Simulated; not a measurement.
# One step, two centres

1,2-elimination, with the central atom changed down its group and all else kept; in the first member these bonds form or tighten: H–N; these break or loosen: B–N, C–H.

Gas-phase electronic energies, without zero-point energy, by CCSD(T) at an estimated basis limit (MP2 extrapolated from triple and quadruple zeta, plus CCSD(T) − MP2 in triple zeta); the program, def2-TZVPP and QZVPP, frozen cores, on PBE0-D4/def2-TZVP structures. Extrapolation: Hartree–Fock as exp(−7.88 √X), correlation as X^−2.97. All energies, in eV, count from the reactant; the end structure is reached by relaxing down from the saddle. Brackets give SMILES, or, where every atom is bracketed, only which atoms are joined. Steps whose reference was doubtful or whose search ended elsewhere are left out.

| reactants | products | saddle | end structure | saddle by PBE-D4/TZ |
| --- | --- | --- | --- | --- |
| C₂H₈BN ([CH3][BH][NH][CH3]) | CH₅N ([CH3][NH2]) + CH₃B ([BH][CH2]), still joined by a dative B–N bond | ? | 1.902 | 3.046 |
| C₂H₈AlN ([CH3][NH][AlH][CH3]) | CH₃Al ([CH2][AlH]) + CH₅N ([CH3][NH2]), still joined by a dative Al–N bond | 3.087 | 2.236 | 2.745 |

Q: What is the height of the saddle for C₂H₈BN ([CH3][BH][NH][CH3])? (To be estimated.)

A: By the calculation: 3.344 eV relative to the reactant, the higher of the two.

Q: How do the PBE-D4 saddles lie against the coupled-cluster estimate?

A: Both lower, by 0.298 to 0.342 eV.

No T1 diagnostic of these runs exceeds 0.013. The restricted Hartree–Fock reference is unstable towards an unrestricted one at one or more of these structures.

For scale, one of the runs: CCSD(T)/def2-TZVPP, 247 basis functions, launched by `dft run in.yaml --threads 4 --pin off --events-out ev --progress --plain --max-ram 9574MiB`. The run took 110 s on 4 CPU threads of an Intel Xeon (shared host), with 5 GiB of host memory at its peak.
